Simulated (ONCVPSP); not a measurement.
## Cutoff test, antimony, ONCV

```
Element                 : antimony (Sb)
Generator               : ONCVPSP 4.0.1
Type                    : optimised norm-conserving Vanderbilt (ONCV)
Functional              : PBE
Relativity              : fully relativistic
Frozen core             : [Ar] 3d10
Valence charge          : 23
Reference configuration : 4s2 4p6 4d10 5s2 5p3
Partial waves           : 4s+5s: rc 1.20 bohr, ncon 4, nbas 7, qcut 9.6 1/bohr, 2 projectors; 4p+5p: rc 1.65 bohr, ncon 4, nbas 8, qcut 9 1/bohr, 2 projectors; 4d: rc 1.55 bohr, ncon 4, nbas 8, qcut 9.3 1/bohr, 1 projector
Local potential         : polynomial inside 1.10 bohr (lpopt 5, dvloc0 0 Ha)
Core correction         : none
```

Open shells are filled in proportion to 2j + 1.

For each optimised wave give the share of its norm inside rc, the residual kinetic energy above qcut (Ha) and the cutoffs (Ha) for errors of 10, 1, 0.1 and 0.01 mHa per electron.

```
    wave  norm inside rc  residual KE  10 mHa  1 mHa  0.1 mHa  0.01 mHa
      4s           0.927      4.6e-05    31.1   38.2     43.8      83.8
      5s           0.063      5.2e-05    27.7   37.1     44.0      71.9
4p j=3/2           0.983      8.9e-08    20.8   26.1     30.6      34.2
5p j=3/2           0.088      3.4e-08    15.7   21.3     26.2      30.2
4p j=1/2           0.988      1.8e-07    21.8   27.2     31.6      35.1
5p j=1/2           0.107      2.6e-08    17.0   22.9     28.2      32.4
4d j=5/2           0.887      1.5e-05    29.5   35.2     39.6      49.2
4d j=3/2           0.894      1.6e-05    29.7   35.4     39.8      51.4
```

The occupied waves need 38 Ha and 44 Ha for 1 and 0.1 mHa.

The ONCVPSP run behind this took 5.2 s of wall time on one thread (processor not recorded).
